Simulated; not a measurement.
hexamethyldisiloxane (C6H18OSi2), SMILES C[Si](C)(C)O[Si](C)(C)C. Atoms are numbered in the order given.

```xyz
27

C     -2.2056     0.9678    -1.9983
Si    -1.5078     0.1372    -0.4680
C     -2.3564     0.7811     1.0824
C     -1.7010    -1.7331    -0.5792
O      0.1172     0.5162    -0.3927
Si     1.5497     0.0475     0.3271
C      2.7592     1.4697     0.1442
C      2.1956    -1.4895    -0.5442
C      1.2331    -0.3274     2.1456
H     -3.2854     0.7709    -2.1033
H     -1.7018     0.6016    -2.9075
H     -2.0612     2.0592    -1.9495
H     -3.4410     0.5835     1.0578
H     -1.9456     0.3014     1.9856
H     -2.2120     1.8692     1.1831
H     -2.7617    -2.0226    -0.6625
H     -1.2890    -2.2282     0.3158
H     -1.1709    -2.1319    -1.4594
H      2.3777     2.3753     0.6430
H      3.7379     1.2221     0.5872
H      2.9177     1.7122    -0.9191
H      3.1614    -1.8140    -0.1224
H      2.3428    -1.2959    -1.6193
H      1.4854    -2.3265    -0.4464
H      2.1636    -0.6109     2.6647
H      0.8119     0.5511     2.6609
H      0.5196    -1.1603     2.2603
```

Coordinates come from a B3LYP-D3(BJ)/def2-SVP optimisation. The values are those of a single conformer.

Two levels are set side by side: PBE-D3(BJ)/def2-SVP and B3LYP-D3(BJ)/def2-SVP. Each level has its own optimised geometry; the coordinates shown are those of the second. Differences are taken from unrounded values.

```json
[
 {"quantity": "mean bond length (Å)", "B3LYP-D3(BJ)": "1.326"},
 {"quantity": "bond C1–Si2 (Å)", "B3LYP-D3(BJ)": "1.876"},
 {"quantity": "bond Si2–C3 (Å)", "B3LYP-D3(BJ)": "1.881"},
 {"quantity": "bond Si2–C4 (Å)", "B3LYP-D3(BJ)": "1.884"},
 {"quantity": "bond Si2–O5 (Å)", "B3LYP-D3(BJ)": "1.670"},
 {"quantity": "bond O5–Si6 (Å)", "B3LYP-D3(BJ)": "1.670"},
 {"quantity": "bond Si6–C7 (Å)", "B3LYP-D3(BJ)": "1.876"},
 {"quantity": "bond Si6–C8 (Å)", "B3LYP-D3(BJ)": "1.881"},
 {"quantity": "bond Si6–C9 (Å)", "B3LYP-D3(BJ)": "1.884"},
 {"quantity": "bond C1–H10 (Å)", "B3LYP-D3(BJ)": "1.103"},
 {"quantity": "bond C1–H11 (Å)", "B3LYP-D3(BJ)": "1.102"},
 {"quantity": "bond C1–H12 (Å)", "B3LYP-D3(BJ)": "1.102"},
 {"quantity": "bond C3–H13 (Å)", "B3LYP-D3(BJ)": "1.103"},
 {"quantity": "bond C3–H14 (Å)", "B3LYP-D3(BJ)": "1.102"},
 {"quantity": "bond C3–H15 (Å)", "B3LYP-D3(BJ)": "1.102"},
 {"quantity": "bond C4–H16 (Å)", "B3LYP-D3(BJ)": "1.103"},
 {"quantity": "bond C4–H17 (Å)", "B3LYP-D3(BJ)": "1.103"}
]
```

Task: What does PBE-D3(BJ) give, and how far is it from B3LYP-D3(BJ)? (Estimate from the structure and the level; the computed values follow.)

Result: 
| quantity | PBE-D3(BJ) | PBE-D3(BJ) minus B3LYP-D3(BJ) |
|---|---|---|
| mean bond length (Å) | 1.333 | 0.008 |
| bond C1–Si2 (Å) | 1.882 | 0.006 |
| bond Si2–C3 (Å) | 1.888 | 0.007 |
| bond Si2–C4 (Å) | 1.890 | 0.007 |
| bond Si2–O5 (Å) | 1.685 | 0.014 |
| bond O5–Si6 (Å) | 1.685 | 0.014 |
| bond Si6–C7 (Å) | 1.882 | 0.006 |
| bond Si6–C8 (Å) | 1.888 | 0.007 |
| bond Si6–C9 (Å) | 1.890 | 0.007 |
| bond C1–H10 (Å) | 1.110 | 0.007 |
| bond C1–H11 (Å) | 1.109 | 0.007 |
| bond C1–H12 (Å) | 1.109 | 0.007 |
| bond C3–H13 (Å) | 1.110 | 0.007 |
| bond C3–H14 (Å) | 1.109 | 0.007 |
| bond C3–H15 (Å) | 1.109 | 0.007 |
| bond C4–H16 (Å) | 1.110 | 0.007 |
| bond C4–H17 (Å) | 1.110 | 0.007 |

Exact exchange shortens and stiffens bonds; PBE has none. Differences between two approximate levels are no errors against the true value.
